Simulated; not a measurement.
Values are calculated unless marked as measured or tabulated.
Species: the rubidium ion Rb21+. Configuration: [Ne] 3s2 3p4.

Code: a radial shooting solver on a logarithmic mesh with Libxc functionals. Model: Dirac Kohn-Sham, Wu-Cohen GGA, spin-unpolarised, spherical densities, point nucleus; open shells are shared between the two j in proportion to 2j + 1.

Energy parts (hartree):
part                       energy
total                 -2714.41660
kinetic                2800.07991
electron-nucleus      -6001.07152
Hartree                 558.56621
exchange-correlation    -71.99120

Orbitals (lengths in bohr, moments of r in powers of bohr; r(max) is where P^2 peaks):
orbital     occ.  eigenvalue (hartree)      <r>   r(max)     <r^2>
1s1/2          2             -584.6749  0.04030  0.02629  0.002188
2s1/2          2             -105.5582   0.1759   0.1491   0.03643
2p1/2          2             -98.96009   0.1507   0.1168   0.02776
2p3/2          4             -96.68873   0.1546   0.1202   0.02910
3s1/2          2             -37.15914   0.4468   0.4174    0.2271
3p1/2    1.33333             -34.88151   0.4328   0.4001    0.2160
3p3/2    2.66667             -34.38700   0.4391   0.4065    0.2222

The highest occupied level is 3p3/2 at -935.72 eV. The density falls to 0.001 e/bohr^3 at r = 1.19 bohr. For comparison, the ionisation energy in NIST's Atomic Spectra Database is 959 eV (semi-empirical). In exact Kohn-Sham theory the highest level is minus the ionisation energy, but local and semilocal functionals leave it too shallow, through self-interaction and a potential that decays too fast; potentials with the right tail come closer.

Beside tabulated values, note that spin-unpolarised runs miss the spin-polarisation part of the exchange energy of open shells.

Run time: the run behind this took 0.07 s on one thread (processor not recorded).
